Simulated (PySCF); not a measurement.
Choosing a molecule for a target property.

All species are isolated and taken at one optimised geometry, non-relativistic unless stated. Electronic properties by PySCF.

The conformers computed, where there is a choice (atom-mapped SMILES and torsion angles):
- `[CH3:1][C:2](=[O:3])[c:4]1[cH:5][n:6][n:7]([CH3:8])[n:9]1`: C1–C2–C4–C5 180°
- `[Cl:1][CH:2]([Cl:3])[C@H:4]1[CH:5]=[CH:6][CH2:7]1`: Cl1–C2–C4–C5 -167°
- `[CH3:1][C:2](=[O:3])[NH:4][CH:5]([CH3:6])[CH3:7]`: C1–C2–N4–C5 179°, C2–N4–C5–C6 124°
- `[OH:1][CH2:2][c:3]1[cH:4][c:5]([Cl:6])[n:7][o:8]1`: O1–C2–C3–C4 -57°, H–O1–C2–C3 -63°
- `[CH2:1]=[C:2]([CH2:3][F:4])[SiH2:5][NH2:6]`: C1–C2–C3–F4 -151°, C1–C2–Si5–N6 -6°, H–N6–Si5–C2 72°, H–N6–Si5–C2 -67°
- `[CH3:1][c:2]1[n:3][n:4]([CH3:5])[n:6][c:7]1[CH:8]=[O:9]`: N6–C7–C8–O9 180°
- `[F:1][CH2:2][CH2:3]/[CH:4]=[N:5]/[SiH3:6]`: F1–C2–C3–C4 180°, C2–C3–C4–N5 1°
- `[N:1]#[C:2][C@@H:3]([F:4])[C:5]([NH2:6])=[S:7]`: C2–C3–C5–N6 -95°, H–N6–C5–C3 -5°, H–N6–C5–C3 180°
- `[CH3:1][CH2:2][CH2:3][CH2:4][C:5]([NH2:6])=[O:7]`: C1–C2–C3–C4 180°, C2–C3–C4–C5 180°, C3–C4–C5–N6 180°, H–N6–C5–C4 0°, H–N6–C5–C4 180°

Question: Wanted: lowest singlet excitation between 5.8 eV and 6.4 eV (TDDFT PBE0/def2-SVPD) and dipole moment below 2.6 D (PBE0/def2-SVPD), at GFN2-xTB geometries. Which candidate meets both?
A. `C=C(CF)[SiH2]N`
B. `CC(=O)NC(C)C`
C. `OCc1cc(Cl)no1`
D. `ClC(Cl)[C@H]1C=CC1`
E. `CC(=O)c1cnn(C)n1`
F. `CC1=NN(C)N=C1C=O`

Answer: C. Computed values:
| species | lowest singlet excitation | dipole moment |
| --- | --- | --- |
| CC1=NN(C)N=C1C=O | 3.88 eV | 3.61 D |
| CC(=O)c1cnn(C)n1 | 3.99 eV | 4.01 D |
| C=C(CF)[SiH2]N | 5.72 eV | 2.73 D |
| CC(=O)NC(C)C | 5.83 eV | 3.79 D |
| OCc1cc(Cl)no1 | 6.21 eV | 2.08 D |
| ClC(Cl)[C@H]1C=CC1 | 6.57 eV | 2.46 D |

Question: Wanted: smallest rotational constant between 0.92 GHz and 2 GHz (GFN2-xTB) and static isotropic polarisability below 73 au (PBE0/def2-SVPD), at GFN2-xTB geometries. Which candidate meets both?
A. `CC(=O)c1cnn(C)n1`
B. `C#CC[SiH3]`
C. `C=C(CF)[SiH2]N`
D. `CC1=PC=C(C#N)O1`
E. `CC(=O)NC(C)C`

Answer: C. Computed values:
```csv
species,smallest rotational constant,static isotropic polarisability
CC(=O)c1cnn(C)n1,0.893 GHz,82.8 au
CC1=PC=C(C#N)O1,0.948 GHz,92.2 au
C=C(CF)[SiH2]N,1.370 GHz,72.0 au
CC(=O)NC(C)C,1.456 GHz,73.7 au
C#CC[SiH3],2.677 GHz,62.2 au
```

Question: Wanted: HOMO–LUMO gap between 6.2 eV and 7.2 eV (PBE0/def2-SVPD) and lowest triplet excitation (Tamm–Dancoff) below 4 eV (TDA PBE0/def2-SVPD), at GFN2-xTB geometries. Which candidate meets both?
A. `C(C/C=N/[SiH3])F`
B. `N#C[C@@H](F)C(N)=S`
C. `Cc1oc(C#N)cp1`
D. `OCc1cc(Cl)no1`
E. `CC(=O)NC(C)C`
F. `ClC(Cl)[C@H]1C=CC1`
G. `CC(=O)c1cnn(C)n1`

Answer: A. Computed values:
```csv
species,HOMO–LUMO gap,lowest triplet excitation (Tamm–Dancoff)
N#C[C@@H](F)C(N)=S,4.99 eV,2.95 eV
Cc1oc(C#N)cp1,5.41 eV,3.05 eV
CC(=O)c1cnn(C)n1,6.02 eV,3.44 eV
C(C/C=N/[SiH3])F,6.40 eV,3.75 eV
OCc1cc(Cl)no1,6.95 eV,4.16 eV
ClC(Cl)[C@H]1C=CC1,7.42 eV,4.33 eV
CC(=O)NC(C)C,7.66 eV,5.32 eV
```

Question: Wanted: HOMO energy between -7.5 eV and -7.1 eV (PBE0/def2-SVPD) and electronic spatial extent ⟨r²⟩ about the centre of nuclear charge below 1180 bohr² (PBE0/def2-SVPD), at GFN2-xTB geometries. Which candidate meets both?
A. `ClC(Cl)[C@H]1C=CC1`
B. `CCCCC(N)=O`
C. `CC(=O)C1=NN(C)N=C1`
D. `Cc1oc(C#N)cp1`
E. `OCc1cc(Cl)no1`
F. `N#C[C@@H](F)C(N)=S`

Answer: D. Computed values:
```
           species  HOMO energy  electronic spatial extent ⟨r²⟩ about the centre of nuclear charge
     OCc1cc(Cl)no1     -7.99 eV                                                         1336 bohr²
ClC(Cl)[C@H]1C=CC1     -7.80 eV                                                         1159 bohr²
CC(=O)C1=NN(C)N=C1     -7.54 eV                                                         1263 bohr²
        CCCCC(N)=O     -7.39 eV                                                         1209 bohr²
     Cc1oc(C#N)cp1     -7.20 eV                                                         1141 bohr²
N#C[C@@H](F)C(N)=S     -7.06 eV                                                          883 bohr²
```

Time and hardware: 11 timed runs behind this (TDDFT PBE0/def2-SVPD; inputs of 10 to 18 atoms) took 20 s to 2.4 min of wall time each (median 42 s), on one thread of various Arm Neoverse and Intel Xeon processors (where recorded). Some hosts were shared with other jobs, which can slow a run.
